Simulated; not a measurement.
Task: U41+, configuration [Kr] 4d10 4f5. All-electron calculation, scalar-relativistic Kohn-Sham, r2SCAN, spin-polarised, spherical densities, finite nucleus; open shells are filled with parallel spins first (spin-orbit coupling, left out, can overturn this in heavy ions); meta-GGA in the generalised Kohn-Sham scheme; Fermi nuclear charge, rms radius 5.8571 fm. Program: a radial shooting solver on a logarithmic mesh with Libxc functionals. Some entries of the table are withheld. Estimate them.

orbital,occ.,eigenvalue (eV),<r> (bohr),<1/r> (bohr^-1)
1s down,1,-117723.6,0.01366,122.6
1s up,1,-117723.5,0.01366,122.6
2s up,1,-23403.85,0.05731,28.92
2s down,1,-23403.68,0.05731,28.92
2p up,3,-19735.47,0.05339,24.16
2p down,3,-19735.25,0.05339,24.16
3s up,1,-7151.156,0.1472,10.71
3s down,1,-7140.208,0.1471,10.73
3p up,3,-6126.127,0.1512,9.376
3p down,3,-6114.565,0.1510,9.390
3d up,5,-5239.313,0.1375,8.685
3d down,5,-5230.440,0.1373,8.698
4s up,1,-2927.426,0.3073,4.891
4s down,1,-2912.878,0.3079,4.874
4p up,3,-2570.779,0.3254,4.374
4p down,3,-2557.427,0.3261,4.359
4d up,5,-2222.485,0.3287,4.030
4d down,5,-2208.771,0.3296,4.014
4f up,5,-1881.411,0.3080,(1)
4f down,0,-1864.631,0.3091,(2)
5s up,0,-1543.146,0.5538,2.642
5s down,0,-1534.838,0.5552,2.636
5p up,0,-1395.276,0.5894,2.408
5p down,0,-1387.393,0.5913,2.400

Result: 
(1) 4f up <1/r> (bohr^-1): 3.757
(2) 4f down <1/r> (bohr^-1): 3.748

Timing: the calculation behind this needed 0.17 s of wall time on one thread (processor not recorded).
